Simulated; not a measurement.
Results of a calculation; reference values are marked as such.
Spin polarisation of the 5f4 shell in U2+. Start: [Rn] 5f(up 2, down 2); electrons of 5f are moved from spin down to spin up, other shells keep equal spins. Level of theory: scalar-relativistic Kohn-Sham, r2SCAN, spin-polarised, spherical densities, finite nucleus; meta-GGA in the generalised Kohn-Sham scheme; Fermi nuclear charge, rms radius of each element as measured or else 0.836 A^(1/3) + 0.57 fm (a radial shooting solver on a logarithmic mesh with Libxc functionals).

| moment (Bohr magnetons) | E - E(0) (eV) | e(5f up) (eV) | e(5f down) (eV) | 6p down minus up (eV) | 6s down minus up (eV) | 5d down minus up (eV) |
|---|---|---|---|---|---|---|
| 0 | 0.000 | -12.880 | -12.880 | 0.000 | 0.000 | 0.000 |
| 1 | -0.173 | -13.200 | -12.509 | 0.468 | 0.636 | 0.653 |
| 2 | -0.693 | -13.474 | -12.085 | 0.940 | 1.273 | 1.304 |
| 3 | -1.565 | -13.703 | -11.602 | 1.424 | 1.916 | 1.953 |
| 4 | -2.801 | -13.895 | -11.044 | 1.929 | 2.569 | 2.601 |

At moment 4 the spin-polarisation energy is -2.801 eV and the 5f exchange splitting 2.851 eV, that is 0.713 eV per Bohr magneton; E = -I m^2/4 would give I = 0.700 eV.

Run times: 5 timed runs behind this took 0.39 to 0.41 s of wall time each (median 0.39 s), on one thread (processor not recorded).
